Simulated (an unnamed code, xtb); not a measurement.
Pulling on the Bi1–Cl2 bond in BiCl3 (SMILES [Cl][Bi]([Cl])[Cl]) (multiplicity 1 held, fragments rigid). Energies count from the point at 2.450 Å.
Geometry at that point (charge 0, multiplicity 1):
```xyz
4

Bi     0.0003     0.0008     0.4520
Cl    -1.8686    -1.0523    -0.7324
Cl     0.0232     2.1421    -0.7392
Cl     1.8437    -1.0935    -0.7352
```

```json
[
 {"level": "GFN2-xTB", "energy at R = 7.841 Å (kJ/mol)": "281.6", "cost": "-"},
 {"level": "R-HF/def2-SVP", "energy at R = 7.841 Å (kJ/mol)": "577.9", "cost": "-"},
 {"level": "U-HF/def2-SVP", "energy at R = 7.841 Å (kJ/mol)": "182.2", "cost": "-"},
 {"level": "R-MP2/def2-SVP", "energy at R = 7.841 Å (kJ/mol)": "256.0", "cost": "-"},
 {"level": "U-MP2/def2-SVP", "energy at R = 7.841 Å (kJ/mol)": "284.4", "cost": "-"},
 {"level": "R-SCS-MP2/def2-SVP", "energy at R = 7.841 Å (kJ/mol)": "196.7", "cost": "-"},
 {"level": "U-SCS-MP2/def2-SVP", "energy at R = 7.841 Å (kJ/mol)": "274.6", "cost": "-"},
 {"level": "U-CCSD/def2-SVP", "energy at R = 7.841 Å (kJ/mol)": "261.7", "cost": "-"},
 {"level": "R-CCSD(T)/def2-SVP", "energy at R = 7.841 Å (kJ/mol)": "88.4", "cost": "-"},
 {"level": "U-CCSD(T)/def2-SVP", "energy at R = 7.841 Å (kJ/mol)": "269.9", "cost": "-"},
 {"level": "R-CCSDT/def2-SVP", "energy at R = 7.841 Å (kJ/mol)": "276.7", "cost": "-"},
 {"level": "R-CCSDT(Q)/def2-SVP", "energy at R = 7.841 Å (kJ/mol)": "258.1", "cost": "-"},
 {"level": "CASSCF(6,4)/def2-SVP", "energy at R = 7.841 Å (kJ/mol)": "234.8", "cost": "-"},
 {"level": "SC-NEVPT2 on CASSCF(6,4)/def2-SVP", "energy at R = 7.841 Å (kJ/mol)": "281.7", "cost": "×1"},
 {"level": "FIC-NEVPT4(SD) on CASSCF(6,4)/def2-SVP", "energy at R = 7.841 Å (kJ/mol)": "269.1", "cost": "×1"},
 {"level": "FIC-MRCISD on CASSCF(6,4)/def2-SVP", "energy at R = 7.841 Å (kJ/mol)": "261.9", "cost": "-"},
 {"level": "FIC-MRCISD+Q on CASSCF(6,4)/def2-SVP", "energy at R = 7.841 Å (kJ/mol)": "267.3", "cost": "×1"}
]
```

The rows run from 88.4 (R-CCSD(T)/def2-SVP) to 577.9 kJ/mol (R-HF/def2-SVP). Both ends are failures of the method on a closed-shell reference, not the bond's energy: R-HF cannot separate the pair into two radicals and ends far too high, while in R-CCSD(T) the perturbative triples overshoot at this long bond (T1 = 0.10) and the curve turns over, ending far below U-CCSD(T) (269.9) and FIC-MRCISD+Q (267.3). In def2-SVP the value moves U-HF 182.2, U-MP2 284.4, U-CCSD 261.7, U-CCSD(T) 269.9, a shift of 87.6 from U-HF to U-CCSD(T).

Restricted levels (R-, RO-) in cc, def2 and unpolarised 6-31G sets keep to the state of the molecule at rest. U- levels take the lowest unrestricted solution at each point, which mixes spins at long bonds. Active spaces are followed from a long bond inwards. Curves can end on different states.

Cores are frozen in the correlated methods. Filled d and f shells under p-block atoms count as core.

Doubts at one or more of the structures used: a restricted determinant that unrestricted orbitals would lower (R-HF/def2-SVP, R-MP2/def2-SVP, R-SCS-MP2/def2-SVP, R-CCSD(T)/def2-SVP, R-CCSDT/def2-SVP, R-CCSDT(Q)/def2-SVP); a spin-contaminated determinant (U-HF/def2-SVP, U-MP2/def2-SVP, U-SCS-MP2/def2-SVP, U-CCSD/def2-SVP, U-CCSD(T)/def2-SVP); other coupled-cluster roots lie near (R-CCSD(T)/def2-SVP, R-CCSDT/def2-SVP, R-CCSDT(Q)/def2-SVP); T1 above 0.05 (R-CCSD(T)/def2-SVP, R-CCSDT/def2-SVP, R-CCSDT(Q)/def2-SVP); active orbitals that take no part (CASSCF(6,4)/def2-SVP, SC-NEVPT2 on CASSCF(6,4)/def2-SVP, FIC-NEVPT4(SD) on CASSCF(6,4)/def2-SVP, FIC-MRCISD on CASSCF(6,4)/def2-SVP, FIC-MRCISD+Q on CASSCF(6,4)/def2-SVP).

Run with the unnamed code (Gaussian orbitals); xtb for the GFN methods.  In def2 rows elements past Kr take small-core potentials, without spin–orbit coupling. The GFN methods have no spin term and hold the electronic entropy of 300 K.

Costs are rough ratios of core time to FIC-NEVPT4(SD) on CASSCF(6,4)/def2-SVP (about 26 s over the structures, on one shared machine); a dash marks a level with no comparable run of its own.

The unnamed code is a quantum-chemistry and plane-wave program.
